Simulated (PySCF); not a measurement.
Results of a calculation; reference values are marked as such.
## C2H11GeOSi2

C2H11GeOSi2 is a small molecule (built as: C site whose three back bonds go to OSiH3, CH2SiH3, GeH3), neutral, doublet. The structure, one conformer, was relaxed in the gas phase by PBE0-D3(BJ)/def2-SVP. No frequency run checks that it is a minimum.

SMILES: [SiH3]C[C]([GeH3])O[SiH3]

Coordinates in Å:
```
C1      0.038    0.203    0.595
O2     -1.270    0.389    0.264
Si3    -2.450   -0.762   -0.063
C4      0.803   -0.849   -0.126
Si5     1.198   -0.349   -1.925
Ge6     0.804    1.609    1.678
H7     -3.724   -0.004   -0.148
H8     -2.499   -1.771    1.038
H9     -2.183   -1.466   -1.353
H10     1.763   -1.040    0.380
H11     0.260   -1.815   -0.144
H12     2.070    0.864   -1.909
H13     1.909   -1.455   -2.639
H14    -0.062   -0.030   -2.661
H15     2.234    1.190    2.073
H16     0.865    2.955    0.922
H17    -0.054    1.812    2.941
```

EPR values by unrestricted B3LYP, IGLO-III on C O Si, def2-TZVP-core on Ge, pcH-1 on H (-core: s and p functions uncontracted, three tight s functions added).

(1) Predict g and the largest hyperfine couplings. Where does the spin sit?

(2) How do the isotropic couplings move with BHandHLYP?

## Answers

(1) g = 2.0007, 2.0018, 2.0040. The spin sits on C1 (87 %, bonded to 1 C + 1 Ge + 1 O) by Mulliken populations.
| atom | isotope | isotropic (MHz) | dipolar, principal values (MHz) |
| --- | --- | --- | --- |
| C1 | 13C | 98.8 | -72.3, -69.4, 141.7 |
| Si5 | 29Si | -116.5 | -17.0, 8.0, 9.1 |
| H11 | 1H | 69.4 | -4.4, -3.2, 7.6 |
| H16 | 1H | 68.1 | -2.4, -2.0, 4.4 |
| O2 | 17O | -12.4 | -39.6, 19.0, 20.6 |
| H17 | 1H | 36.1 | -2.9, -2.1, 5.0 |

(2) C1 98.8 to 134.1 MHz, Si5 -116.5 to -112.0 MHz, H11 69.4 to 71.9 MHz, H16 68.1 to 66.1 MHz.

Hyperfine couplings lack scalar relativity, which matters from Cu on.

Of two timed runs behind this (inputs of 17 atoms), the shorter needed 5.4 min of wall time and the longer 5.9 min, on one thread of Arm Neoverse V2. The hosts were shared with other jobs, which can slow a run.
